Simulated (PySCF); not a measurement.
Two species compared at the same levels of theory.

First species: 4-methylbenzylamine, C8H11N.
Cartesian coordinates in Å at the GFN2-xTB level; atoms count from 1:
```xyz
20
C8H11N angstrom
C      3.171    0.427    0.415
C      1.715    0.165    0.176
C      1.059    0.733   -0.908
C     -0.275    0.463   -1.150
C     -0.991   -0.386   -0.316
C     -2.466   -0.617   -0.532
N     -3.304    0.361    0.156
C     -0.338   -0.947    0.775
C      0.996   -0.676    1.016
H      3.456    1.410    0.047
H      3.410    0.362    1.474
H      3.773   -0.316   -0.111
H      1.599    1.394   -1.572
H     -0.767    0.913   -2.002
H     -2.706   -0.560   -1.598
H     -2.753   -1.607   -0.166
H     -3.116    0.331    1.153
H     -3.074    1.296   -0.166
H     -0.879   -1.607    1.439
H      1.487   -1.126    1.867
```

Second species: C₇H₁₅NSi.
Cartesian coordinates in Å at the GFN2-xTB level; atoms count from 1:
```
atom  x, y, z in Å
C1    -0.9451   -1.8357   -2.0222
C2    -0.4831   -1.3050   -1.0521
C3     0.0204   -0.5976    0.1125
C4    -0.0042   -1.5631    1.3063
Si5    1.8681   -0.0947   -0.1919
C6     2.3657    1.1595    1.1385
N7    -0.7727    0.6098    0.4103
C8    -0.8296    1.5277   -0.7086
C9    -2.1149    0.3311    0.8873
H10   -1.3243   -2.3254   -2.8697
H11   -0.9794   -2.0333    1.4197
H12    0.7256   -2.3553    1.1549
H13    0.2416   -1.0289    2.2209
H14    2.6759   -1.3192   -0.0917
H15    2.0699    0.4315   -1.5489
H16    3.3240    1.6111    0.9036
H17    2.4583    0.6825    2.1096
H18    1.6303    1.9526    1.2311
H19    0.1762    1.8082   -1.0145
H20   -1.3532    2.4302   -0.3912
H21   -1.3530    1.1091   -1.5813
H22   -2.6996   -0.2825    0.1853
H23   -2.6338    1.2790    1.0288
H24   -2.0750   -0.1717    1.8509
```

Levels: PBE0/pcSseg-1 for dipole moment, HOMO energy, LUMO energy and HOMO–LUMO gap; GFN2-xTB for rotational constant A and rotational constant C. Geometries: GFN2-xTB. All species are isolated and taken at one optimised geometry, non-relativistic unless stated; the electronic structure was computed with PySCF and density fitting.

The conformers computed, where there is a choice (atom-mapped SMILES and torsion angles):
- `[CH3:1][c:2]1[cH:3][cH:4][c:5]([CH2:6][NH2:7])[cH:8][cH:9]1`: C4–C5–C6–N7 -88°, H–N7–C6–C5 -59°, H–N7–C6–C5 59°
- `[CH:1]#[C:2][C@@:3]([CH3:4])([SiH2:5][CH3:6])[N:7]([CH3:8])[CH3:9]`: C2–C3–Si5–C6 167°, C2–C3–N7–C8 -57°

Values for the first species:

| Property | Result |
| --- | --- |
| Dipole moment | 1.67 D |
| HOMO energy | -6.47 eV |
| LUMO energy | -0.21 eV |
| HOMO–LUMO gap | 6.26 eV |
| Rotational constant A | 4.423 GHz |
| Rotational constant C | 0.848 GHz |

(1) Estimate the same properties for the second species, and the change in each.

Results:

(1) 
```
             property      first     second  second less first
        dipole moment     1.67 D     0.76 D            -0.91 D
          HOMO energy   -6.47 eV   -6.32 eV           +0.15 eV
          LUMO energy   -0.21 eV    0.82 eV           +1.03 eV
        HOMO–LUMO gap    6.26 eV    7.14 eV           +0.88 eV
rotational constant A  4.423 GHz  1.631 GHz         -2.792 GHz
rotational constant C  0.848 GHz  0.975 GHz         +0.127 GHz
```

On the first: In atomic units the dipole is 0.66 e·bohr (1 au = 2.5417 D). A dipole of 1.67 D is allowed in Cs, and pure rotational transitions are dipole-allowed.

On the second: The dipole equals about 2.5 × 10⁻³⁰ C·m (1 D = 3.33564 × 10⁻³⁰ C·m).

Of two timed runs behind this (PBE0/pcSseg-1 NMR shielding; inputs of 20 to 24 atoms), the shorter took 34 s of wall time and the longer 2.1 min, on one thread of Arm Neoverse N1 (where recorded). Some hosts were shared with other jobs, which can slow a run.
